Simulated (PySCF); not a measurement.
Spectrum to structure. The calculation used TDDFT wB97X-D/def2-SVPD, vertical, gas phase, core orbitals frozen in the response (PySCF 2.14.0, density-fitted response routines). Geometries: PBE0-D3(BJ)/def2-SVP, one conformer each. Relativistic effects are left out although some hold elements past zinc.

```tsv
state	λ (nm)	f
S1	193.5	0.0001
S2	152.8	0.0010
S3	149.5	0.204
S4	144.9	0.053
S5	134.9	0.045
S6	133.9	0.024
```

Problem. Which candidate is it?
A. `BOC(C)C`
B. `CB(C)(C)<-[C-]#[O+]`
C. `CB(C)(C)<-[AsH3]`

Solution. A. Its S1 lies at 6.41 eV; the nearest of the others has S1 at 7.11 eV. S1 is HOMO→LUMO (96%). Löwdin shares by element: HOMO oxygen 33%, hydrogen 31% or more, boron 27%; LUMO boron 46%, oxygen 25%, hydrogen 24% or more. At the same level the other candidates give, for their lowest levels:
- `CB(C)(C)<-[C-]#[O+]`: 220 nm (f 0.000); 215 nm (f 0.038 summed over 2 states); 189 nm (f 0.159); 178 nm (f 0.133 summed over 2 states); 156 nm (f 0.028 summed over 2 states); T1 5.25 eV; HOMO -10.20, LUMO 0.36 eV
- `CB(C)(C)<-[AsH3]`: 174 nm (f 0.195); 172 nm (f 0.082 summed over 2 states); 162 nm (f 0.060); 162 nm (f 0.025 summed over 2 states); 161 nm (f 0.057); T1 6.42 eV; HOMO -9.60, LUMO 1.61 eV

Conformer computed: `[BH2:1][O:2][CH:3]([CH3:4])[CH3:5]`: B1–O2–C3–C4 -119°.
Triplets come from the Tamm–Dancoff approximation.

Run times: 3 timed runs behind this (TDDFT wB97X-D/def2-SVPD; inputs of 14 to 17 atoms) took 33 to 72 s of wall time each, on one thread of Arm Neoverse V1 or Intel Xeon at 2.7 GHz (where recorded). Some hosts were shared with other jobs, which can slow a run.
